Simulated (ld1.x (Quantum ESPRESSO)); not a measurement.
**Logarithmic derivatives: platinum (Pt), TM**

platinum (Pt), norm-conserving Troullier–Martins (Kleinman–Bylander form), made with ld1.x (Quantum ESPRESSO) 7.5 (LDA (PZ), fully relativistic). Core [Kr] 4d10 4f14, reference 5s2 5p6 5d8.5 6s0 6p0 (charge +1.5). Waves: 5p (bound): rc 1.30 bohr; 5d (bound): rc 1.25 bohr; 5s (bound): rc 1.55 bohr. Local part: the s channel. Core correction: none.

Open shells are filled in proportion to 2j + 1 (rel_dist='average').

The phase is arctan(r·u′/u) with u = r·R(r), unwrapped; energies in Ry, scanned from -11 to 5 Ry. A pole is an energy at which the radial function vanishes at the test radius. The pseudo phase is shifted by a multiple of π to meet the all-electron one at the reference energy, and phase errors are pseudo minus all-electron; the curves can meet again beyond the range given. Levels narrower than the energy grid can be missing from the lists of poles.

Q: For each channel, where are the poles, and over which energies does the pseudopotential scatter like the atom?

A:

```tsv
channel	radius (bohr)	reference energy (Ry)	poles, all-electron	poles, pseudo	unbroken range about the reference energy with phases within 0.05 rad	phase error 1 Ry above the reference energy (rad)
s	1.69	-8.55	-8.00	-8.01, 4.29	below -4.1	-0.006
p1/2	1.69	-6.00	-5.13	-5.16	below -1.7	-0.006
p3/2	1.69	-4.89	-3.57	-3.59	below 1.0	-0.002
d3/2	1.69	-1.55	1.23	1.24	the whole range	+0.000
d5/2	1.69	-1.44	1.55	1.53	the whole range	-0.001
```

Phases in the d3/2 channel:

```json
{"E (Ry)": "-11.00", "all-electron": "1.371", "pseudo": "1.371"}
{"E (Ry)": "-10.52", "all-electron": "1.365", "pseudo": "1.365"}
{"E (Ry)": "-10.04", "all-electron": "1.358", "pseudo": "1.358"}
{"E (Ry)": "-9.56", "all-electron": "1.351", "pseudo": "1.351"}
{"E (Ry)": "-9.08", "all-electron": "1.343", "pseudo": "1.343"}
{"E (Ry)": "-8.60", "all-electron": "1.333", "pseudo": "1.333"}
{"E (Ry)": "-8.12", "all-electron": "1.323", "pseudo": "1.323"}
{"E (Ry)": "-7.64", "all-electron": "1.312", "pseudo": "1.311"}
{"E (Ry)": "-7.16", "all-electron": "1.298", "pseudo": "1.298"}
{"E (Ry)": "-6.68", "all-electron": "1.282", "pseudo": "1.282"}
{"E (Ry)": "-6.20", "all-electron": "1.262", "pseudo": "1.262"}
{"E (Ry)": "-5.72", "all-electron": "1.238", "pseudo": "1.238"}
{"E (Ry)": "-5.24", "all-electron": "1.208", "pseudo": "1.209"}
{"E (Ry)": "-4.76", "all-electron": "1.169", "pseudo": "1.169"}
{"E (Ry)": "-4.28", "all-electron": "1.115", "pseudo": "1.116"}
{"E (Ry)": "-3.80", "all-electron": "1.037", "pseudo": "1.037"}
{"E (Ry)": "-3.32", "all-electron": "0.913", "pseudo": "0.913"}
{"E (Ry)": "-2.84", "all-electron": "0.693", "pseudo": "0.693"}
{"E (Ry)": "-2.36", "all-electron": "0.269", "pseudo": "0.270"}
{"E (Ry)": "-1.88", "all-electron": "-0.388", "pseudo": "-0.388"}
{"E (Ry)": "-1.40", "all-electron": "-0.913", "pseudo": "-0.912"}
{"E (Ry)": "-0.92", "all-electron": "-1.192", "pseudo": "-1.192"}
{"E (Ry)": "-0.44", "all-electron": "-1.345", "pseudo": "-1.344"}
{"E (Ry)": "0.04", "all-electron": "-1.439", "pseudo": "-1.438"}
{"E (Ry)": "0.52", "all-electron": "-1.504", "pseudo": "-1.503"}
{"E (Ry)": "1.00", "all-electron": "-1.552", "pseudo": "-1.551"}
{"E (Ry)": "1.48", "all-electron": "-1.590", "pseudo": "-1.589"}
{"E (Ry)": "1.96", "all-electron": "-1.622", "pseudo": "-1.621"}
{"E (Ry)": "2.44", "all-electron": "-1.651", "pseudo": "-1.649"}
{"E (Ry)": "2.92", "all-electron": "-1.678", "pseudo": "-1.675"}
{"E (Ry)": "3.40", "all-electron": "-1.703", "pseudo": "-1.700"}
{"E (Ry)": "3.88", "all-electron": "-1.729", "pseudo": "-1.725"}
{"E (Ry)": "4.36", "all-electron": "-1.757", "pseudo": "-1.751"}
{"E (Ry)": "4.84", "all-electron": "-1.786", "pseudo": "-1.778"}
```

Timing: the calculation behind this took 1.9 s of wall time on one thread (processor not recorded).
